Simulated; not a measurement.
CH₆AlFGe (`[F][AlH][CH2][GeH3]`). The species carries charge 0 and has multiplicity 1.

Cartesian coordinates in Å:
```
F -0.873 2.023 -1.875
Al -1.350 1.013 -0.657
C -0.357 -0.622 -0.390
Ge 1.221 -0.424 0.757
H -2.577 1.489 0.212
H -0.999 -1.376 0.077
H -0.007 -1.020 -1.347
H 0.813 0.190 2.111
H 2.242 0.514 0.090
H 1.887 -1.786 1.020
```

**Question.** List the harmonic frequencies (cm⁻¹, unscaled) at PBE0-D4/def2-TZVP. (Best estimate.)

**Answer.** The program gave: 29, 70, 111, 214, 445, 460, 496, 608, 632, 698, 716, 833, 862, 883, 889, 980, 988, 1379, 1958, 2136, 2144, 2151, 3058, 3122.

**Question.** Is this a minimum?

**Answer.** Yes, all 24 modes are real.

**Question.** Give the ideal-gas thermochemistry at 298.15 K and 1 bar (rigid rotor, harmonic oscillator; point group C1, symmetry number 1).

**Answer.** Zero-point energy 154.7 kJ/mol; H(298) − E = 176.5 kJ/mol; entropy 368.6 J/(mol·K), of which translation 170.2, rotation 115.2, vibration 83.2; G(298) − E = 66.6 kJ/mol. Modes under 100 cm⁻¹ are hindered rotations or soft bends, so the harmonic entropy is rough.

**Question.** And at 400, 500, 600, 800 and 1000 K?

**Answer.** 
```json
{"T (K)": "400", "H − E (kJ/mol)": "188.9", "S (J/mol/K)": "404.1", "G − E (kJ/mol)": "27.2"}
{"T (K)": "500", "H − E (kJ/mol)": "202.8", "S (J/mol/K)": "435.2", "G − E (kJ/mol)": "-14.8"}
{"T (K)": "600", "H − E (kJ/mol)": "218.2", "S (J/mol/K)": "463.2", "G − E (kJ/mol)": "-59.7"}
{"T (K)": "800", "H − E (kJ/mol)": "252.1", "S (J/mol/K)": "511.8", "G − E (kJ/mol)": "-157.4"}
{"T (K)": "1000", "H − E (kJ/mol)": "289.1", "S (J/mol/K)": "553.0", "G − E (kJ/mol)": "-263.9"}
```

Wall times of runs on this molecule (10 atoms): PBE0-D4/def2-TZVP relaxation, 58 s; PBE0-D4/def2-TZVP vibrational analysis, 2.3 min. They ran on 4 threads of Arm Neoverse V1. The hosts were shared, so the times are rough. The program was a development build.
